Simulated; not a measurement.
Results of a calculation; reference values are marked as such.
P IV, 12 electrons, occupied as [Ne] 3s2 (the NIST ground configuration).

Code: a radial shooting solver on a logarithmic mesh with Libxc functionals. Model: non-relativistic Kohn-Sham, r2SCAN, spin-polarised, spherical densities, point nucleus; meta-GGA in the generalised Kohn-Sham scheme.

Energy parts (Ry):
part                       energy
total                  -678.01994
kinetic                 677.22412
electron-nucleus      -1580.72465
Hartree                 269.66447
exchange-correlation    -44.18388

Orbitals (lengths in bohr, moments of r in powers of bohr; <r^-3> diverges for s and p1/2):
\begin{tabular}{lrrrrr}
orbital & occ. & eigenvalue (Ry) & <r^2> & <r^-3> & <r> \\ \hline
1s & 2 & -156.5444 & 0.01454 & - & 0.1040 \\
2s & 2 & -15.86752 & 0.3196 & - & 0.5182 \\
2p & 6 & -12.15993 & 0.2917 & 63.20 & 0.4827 \\
3s & 2 & -3.35961 & 3.229 & - & 1.684 \\
\end{tabular}

The highest occupied level is 3s at -45.710 eV. Summed over all electrons, <r^2> = 8.876 bohr^2, which gives a Langevin (diamagnetic) susceptibility term of -7.03 x 10^-6 cm^3/mol.

Run time: the calculation behind this needed 0.18 s of wall time on one thread (processor not recorded).
